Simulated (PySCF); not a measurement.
H$_{4}$Cl$_{2}$InNO (SMILES N.[OH][In]([Cl])[Cl]), singlet, at a GFN2-xTB geometry (such geometries of metal compounds can be far from the true shape) (core potentials on In).

The PySCF input:
```python
from pyscf import gto, scf, dft

mol = gto.M(
    atom='''
In   -0.10316422    0.13757249   -0.00013167
Cl    2.02785309    0.98324948    0.02671855
Cl   -0.92335070   -1.24594592    1.63333437
O    -1.43317421    1.15803589   -1.03125128
H    -1.76246485    1.94949254   -0.61089247
N    -0.03585314   -1.30065192   -1.84516161
H    -0.73564574   -0.81623424   -2.40257815
H    -0.34821478   -2.25265681   -1.67718261
H     0.84119719   -1.31553740   -2.35765281
''',
    basis='def2-sv(p)',
    ecp={'In': 'def2-sv(p)'},
    verbose=4,
    max_memory=1800,
)

mf = dft.RKS(mol)
mf.xc = 'camb3lyp'
mf = mf.density_fit(auxbasis='def2-universal-jkfit')
mf.kernel()
```

Question: Give the HOMO-LUMO gap at the level DF-CAMB3LYP/def2-SV(P) (PySCF).

Answer: 9.47 eV

Question: What is the computed HOMO energy (DF-CAMB3LYP/def2-SV(P))?

Answer: -9.33 eV

Question: Give the nuclear repulsion energy at the level DF-CAMB3LYP/def2-SV(P).

Answer: 421.9730 Eh

Question: Predict the number of basis functions from DF-CAMB3LYP/def2-SV(P).

Answer: 98

Question: Give the dipole moment at the level DF-CAMB3LYP/def2-SV(P).

Answer: 4.39 D

Question: Estimate the Mulliken (on the basis functions themselves) charges in atom order that DF-CAMB3LYP/def2-SV(P) returns for this input.

Answer: In1 0.64, Cl2 -0.28, Cl3 -0.28, O4 -0.66, H5 0.32, N6 -0.61, H7 0.30, H8 0.28, H9 0.28
